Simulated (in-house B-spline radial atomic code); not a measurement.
Successive ionisation energies of seaborgium; each step leads to the configuration of the next row (after the last: bare). NIST's values go from ground level to ground level; the uncertainty of those that are theory runs from under 0.1 % in few-electron ions to several per cent in heavy many-electron ones. Computed with a radial B-spline atomic code at the basis-set limit: non-relativistic Hartree-Fock, average of the configuration, point nuclei.

For ions that NIST doesn't list, the configuration is carried over from the isoelectronic series.

This level leaves out relativity, spin-orbit splitting included, which matters for heavy ions.

```tsv
ion	configuration	ionisation energy (eV)	tabulated value (eV)	tabulated kind	computed minus tabulated (eV)	highest orbital	largest mean radius (bohr)
Sg100+	[He] 2s2 2p2	35550.4	44900	tabulated theory	-9350	2p	0.057752
Sg101+	[He] 2s2 2p1	36040.9	45700	tabulated theory	-9659	2p	0.057588
Sg102+	[He] 2s2	36649.5	46600	tabulated theory	-9951	2s	0.057426
Sg103+	[He] 2s1	37077.6	-	-	-	2s	0.057275
Sg104+	1s2	151073.8	182833	tabulated theory	-31759	1s	0.014201
Sg105+	1s1	152873.6	185835	tabulated theory	-32961	1s	0.014151
```

Problem. Where is the largest jump?

Solution. From Sg103+ to Sg104+, by a factor of 4.07 (37078 to 151070 eV); the highest orbital goes from 2s to 1s.

Cost: 6 timed runs behind this needed 0.02 to 0.04 s of wall time each (median 0.03 s), on one thread (processor not recorded).
